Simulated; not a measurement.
Consider the redistribution: `[OH][Al]([Cl])[Br]` + `CB(O[SiH3])O[SiH3]` → `[OH][Al]([Br])[O][SiH3]` + `CB(Cl)O[SiH3]`.

Gas-phase electronic energies from the program, PBE0-D4/def2-TZVP geometries. CCSD(T)/CBS adds triple-zeta CCSD(T) − MP2 to the extrapolated MP2 energy (def2 sets, frozen cores). Functionals use def2-TZVPP. For Br outer-core shells are correlated without core-valence functions, which leaves a few kJ/mol of doubt a bond. Scalar relativity is left out up to krypton. Each species was taken in one conformer, which may not be the lowest.

```json
{"level": "PBE-D4", "ΔE (eV)": "0.33"}
{"level": "MP2/def2-TZVPP", "ΔE (eV)": "0.26"}
{"level": "CCSD(T)/def2-TZVPP", "ΔE (eV)": "0.29"}
{"level": "HF/def2-QZVPP", "ΔE (eV)": "0.37"}
{"level": "MP2/def2-QZVPP", "ΔE (eV)": "0.27"}
{"level": "SCS-MP2/def2-QZVPP", "ΔE (eV)": "0.27"}
{"level": "HF/CBS(def2)", "ΔE (eV)": "0.37"}
{"level": "MP2/CBS(def2)", "ΔE (eV)": "0.28"}
```

Problem. What does CCSD(T)/CBS give? (An estimate is asked.)

Solution. The calculation gave: +0.32 eV. The listed levels differ from it by 0.01, -0.06, -0.03, 0.05, -0.05, -0.05, 0.05, -0.04 eV.

Largest T1 diagnostic among the species: 0.012.

In def2-TZVPP, CCSD(T) changes the Hartree–Fock value by −0.08 eV (the triples alone add −0.01 eV) and MP2 changes it by −0.12 eV. The D4 term adds +0.04 eV with B3LYP and +0.02 eV with PBE0; it sums over pairs of atoms, weighted by their polarisabilities, and B3LYP, whose exchange is more repulsive, gets the larger term.

B3LYP here is the variant with VWN-RPA as its local correlation; programs differ in this.

CCSD(T)/CBS has its own doubt, a few kJ/mol and more with outer-core shells, so smaller differences from it don't rank the levels.

Wall times of runs on species here (5 to 15 atoms): PBE-D4/def2-TZVPP single point (4 runs), 1.7 to 7 s each on 2 to 4 threads, plus one NVIDIA H100 GPU for one of the runs; PBE0-D4/def2-TZVP vibrational analysis (3 runs), 1.7 to 2.7 min each on 2 to 4 threads. The processor was AMD EPYC 7R13 (where recorded). Some hosts and some GPUs were shared, so the times are rough. The program was a development build.
